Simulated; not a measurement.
Consider the redistribution: `O[SiH2]C(O)O` + `[CH3][Ti]([OH])([OH])[OH]` → `C[SiH2]C(O)O` + `[OH][Ti]([OH])([OH])[OH]`.

Program: an electronic-structure code. Geometries: PBE0-D4/def2-TZVP. ΔE: electronic, gas phase. CCSD(T)/CBS is the MP2 limit (def2-TZVPP, def2-QZVPP) plus CCSD(T) − MP2 in def2-TZVPP, frozen cores. DFT in def2-TZVPP. B3LYP here is the variant with VWN-RPA as its local correlation; programs differ in this. For Ti outer-core shells are correlated without core-valence functions, which leaves a few kJ/mol of doubt a bond. Scalar relativity is left out up to krypton. One conformer a species, not always the lowest.

```json
{"level": "PBE-D4", "ΔE (kcal/mol)": "-16.1", "difference from CCSD(T)/CBS": "-5.0"}
{"level": "r2SCAN-D4", "ΔE (kcal/mol)": "-14.8", "difference from CCSD(T)/CBS": "-3.7"}
{"level": "PBE0-D4", "ΔE (kcal/mol)": "-14.3", "difference from CCSD(T)/CBS": "-3.2"}
{"level": "B3LYP-D4", "ΔE (kcal/mol)": "-13.2", "difference from CCSD(T)/CBS": "-2.1"}
{"level": "ωB97X-V", "ΔE (kcal/mol)": "-13.3", "difference from CCSD(T)/CBS": "-2.2"}
{"level": "ωB97M-V", "ΔE (kcal/mol)": "-12.3", "difference from CCSD(T)/CBS": "-1.2"}
{"level": "B2PLYP", "ΔE (kcal/mol)": "-13.3", "difference from CCSD(T)/CBS": "-2.2"}
{"level": "PBE", "ΔE (kcal/mol)": "-16.1", "difference from CCSD(T)/CBS": "-5.0"}
{"level": "r2SCAN", "ΔE (kcal/mol)": "-14.8", "difference from CCSD(T)/CBS": "-3.7"}
{"level": "PBE0", "ΔE (kcal/mol)": "-14.3", "difference from CCSD(T)/CBS": "-3.2"}
{"level": "B3LYP", "ΔE (kcal/mol)": "-13.3", "difference from CCSD(T)/CBS": "-2.2"}
{"level": "HF/def2-TZVPP", "ΔE (kcal/mol)": "-10.7", "difference from CCSD(T)/CBS": "0.4"}
{"level": "MP2/def2-TZVPP", "ΔE (kcal/mol)": "-12.3", "difference from CCSD(T)/CBS": "-1.2"}
{"level": "SCS-MP2/def2-TZVPP", "ΔE (kcal/mol)": "-11.6", "difference from CCSD(T)/CBS": "-0.5"}
{"level": "CCSD/def2-TZVPP", "ΔE (kcal/mol)": "-11.7", "difference from CCSD(T)/CBS": "-0.6"}
{"level": "CCSD(T)/def2-TZVPP", "ΔE (kcal/mol)": "-12.5", "difference from CCSD(T)/CBS": "-1.4"}
{"level": "HF/def2-QZVPP", "ΔE (kcal/mol)": "-10.5", "difference from CCSD(T)/CBS": "0.6"}
{"level": "MP2/def2-QZVPP", "ΔE (kcal/mol)": "-11.5", "difference from CCSD(T)/CBS": "-0.4"}
{"level": "SCS-MP2/def2-QZVPP", "ΔE (kcal/mol)": "-10.8", "difference from CCSD(T)/CBS": "0.3"}
{"level": "HF/CBS(def2)", "ΔE (kcal/mol)": "-10.5", "difference from CCSD(T)/CBS": "0.6"}
{"level": "MP2/CBS(def2)", "ΔE (kcal/mol)": "-10.9", "difference from CCSD(T)/CBS": "0.2"}
{"level": "CCSD/CBS(def2)", "ΔE (kcal/mol)": "-10.3", "difference from CCSD(T)/CBS": "0.8"}
{"level": "CCSD(T)/CBS", "ΔE (kcal/mol)": "-11.1", "difference from CCSD(T)/CBS": "0"}
```

Largest T1 diagnostic among the species: 0.024, so the coupled-cluster value is less sure than usual.

In def2-TZVPP, CCSD(T) changes the Hartree–Fock value by −1.8 kcal/mol (the triples alone add −0.9 kcal/mol) and MP2 changes it by −1.6 kcal/mol. From PBE to PBE0 (25 % exact exchange), in def2-TZVPP and without D4, ΔE moves by +1.8 kcal/mol.

CCSD(T)/CBS has its own doubt, a few kJ/mol and more with outer-core shells, so smaller differences from it don't rank the levels.

Wall times of runs on species here (9 to 13 atoms): PBE-D4/def2-TZVPP single point (4 runs), 1.9 to 3.1 s each; B3LYP-D4/def2-TZVPP single point (4 runs), 3.8 to 6 s each; wB97X-V/def2-TZVPP single point (4 runs), 6 to 10 s each; wB97M-V/def2-TZVPP single point (4 runs), 8 to 15 s each; PBE0-D4/def2-TZVP relaxation (4 runs), 21 to 65 s each; CCSD(T)/def2-TZVPP single point (4 runs), 2 to 6.3 min each. They ran on 4 threads of Arm Neoverse V2 or Intel Xeon Platinum 8488C (where recorded). Some hosts were shared, so the times are rough. The program was a development build.
